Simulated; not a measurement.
Results at the PBE0-D4/def2-TZVP geometry: LUMO energy (B3LYP/def2-TZVPP) -2.89 eV; size of the dipole moment (ωB97M-V/def2-TZVPP) 1.48 D; HOMO energy (PBE/def2-TZVPP) -5.97 eV.

Each molecule was computed in one conformer, which needn't be the lowest.

Question: Which molecule gave them?
A. `CO[SiH2][BH][AlH2]`
B. `CO[B]([AlH2])[SiH3]`
C. `[NH2][GaH][SiH2]C=O`
D. `B1CCO1`

Answer: A. The others give `[NH2][GaH][SiH2]C=O`: -2.11, 3.32, -5.45; `CO[B]([AlH2])[SiH3]`: -1.98, 2.60, -5.44; `B1CCO1`: -0.36, 1.74, -6.95.

B3LYP here is the variant with VWN-RPA as its local correlation; programs differ in this.

Wall-clock time of a run on species here: PBE0-D4/def2-TZVP vibrational analysis, 88 s. It ran on 4 threads (processor not recorded). Development build of the program.
